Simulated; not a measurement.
Reaction (ligand exchange at the Si–C bond): `BOC[SiH2]Br` + `C#CO` → `C#CO[SiH2]Br` + `BOC`

Computed with an electronic-structure code on PBE0-D4/def2-TZVP structures; ΔE is electronic, products minus reactants. CCSD(T)/CBS adds triple-zeta CCSD(T) − MP2 to the extrapolated MP2 energy (def2 sets, frozen cores). This one scheme is used for every species. DFT in def2-TZVPP. B3LYP here is the variant with VWN-RPA as its local correlation; programs differ in this. For Br outer-core shells are correlated without core-valence functions, which leaves a few kJ/mol of doubt a bond. Scalar relativity is left out up to krypton. Each species was taken in one conformer, which may not be the lowest.

Q: Is it downhill or uphill in electronic energy at CCSD(T)/CBS, and by how much? (Estimate.)

A: the program gave: Downhill: ΔE = -105.0 kJ/mol.

Q: What do these levels give: PBE-D4, r2SCAN-D4, B3LYP-D4, ωB97X-V, ωB97M-V, B2PLYP, B3LYP, SCS-MP2/def2-TZVPP, CCSD(T)/def2-TZVPP, MP2/def2-QZVPP, SCS-MP2/def2-QZVPP, CCSD/CBS(def2)? (Estimate.)

A: the program gave: PBE-D4 -91.5, r2SCAN-D4 -103.2, B3LYP-D4 -104.6, ωB97X-V -102.2, ωB97M-V -101.3, B2PLYP -110.9, B3LYP -109.7, SCS-MP2/def2-TZVPP -112.6, CCSD(T)/def2-TZVPP -105.5, MP2/def2-QZVPP -109.9, SCS-MP2/def2-QZVPP -112.8, CCSD/CBS(def2) -107.0 kJ/mol.

Largest T1 diagnostic among the species: 0.014.

In def2-TZVPP, CCSD(T) changes the Hartree–Fock value by +16.9 kJ/mol (the triples alone add +2.0 kJ/mol) and MP2 changes it by +12.8 kJ/mol. The D4 term adds +5.1 kJ/mol with B3LYP and +2.9 kJ/mol with PBE0; it sums over pairs of atoms, weighted by their polarisabilities, and B3LYP, whose exchange is more repulsive, gets the larger term. From PBE to PBE0 (25 % exact exchange), in def2-TZVPP and without D4, ΔE moves by −3.5 kJ/mol.

Wall-clock times of runs on species here (5 to 11 atoms): PBE-D4/def2-TZVPP single point (4 runs), 0.5 to 2.1 s each; B3LYP-D4/def2-TZVPP single point (4 runs), 0.65 to 4.5 s each; B97M-V/def2-TZVPP single point (3 runs), 1.4 to 8.5 s each; MP2/def2-QZVPP single point (3 runs), 5 to 19 s each; PBE0-D4/def2-TZVP vibrational analysis (3 runs), 10 s to 2.1 min each; CCSD(T)/def2-TZVPP single point (4 runs), 2.7 s to 2.3 min each. They ran on 4 threads of various AMD EPYC and Arm Neoverse processors. The hosts were shared, so the times are rough. The program was a development build.
